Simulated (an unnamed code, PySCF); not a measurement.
Gas-phase reaction 2 R1 → P1, each structure at its B3LYP-D3(BJ)/def2-TZVP stationary point, reached from a drawn start (curvature not checked).
R1, H2O (SMILES O) (charge 0, multiplicity 1):
```json
[
 {"atom": "O", "x (Å)": "0.0000", "y (Å)": "0.0000", "z (Å)": "0.3896"},
 {"atom": "H", "x (Å)": "0.0000", "y (Å)": "0.7650", "z (Å)": "-0.1949"},
 {"atom": "H", "x (Å)": "0.0000", "y (Å)": "-0.7650", "z (Å)": "-0.1949"}
]
```
P1, H4O2 (SMILES O.O) (charge 0, multiplicity 1):
```xyz
6

O     -1.6480    -0.1211     0.0000
H     -2.0484     0.7533     0.0000
H     -0.6899     0.0341     0.0000
O      1.2403     0.0960     0.0000
H      1.5730    -0.3812    -0.7681
H      1.5730    -0.3812     0.7681
```

P less R. No zero-point or thermal terms. One arrangement of each flexible species, with no search for the lowest. No counterpoise correction.

Correlated levels freeze the cores.

The values were computed with the unnamed code with Gaussian orbitals; PySCF for the D3/D4 terms. No computed number here is a measurement.

Q: One of these levels gives -232.8 meV for the reaction energy. Which one is it?
A) BHLYP-D3(BJ)/def2-TZVPPD
B) B2PLYP/def2-TZVPPD
C) revPBE/def2-TZVPPD

A: A, BHLYP-D3(BJ)/def2-TZVPPD. The others give -149.4 (revPBE/def2-TZVPPD), -207.7 (B2PLYP/def2-TZVPPD)
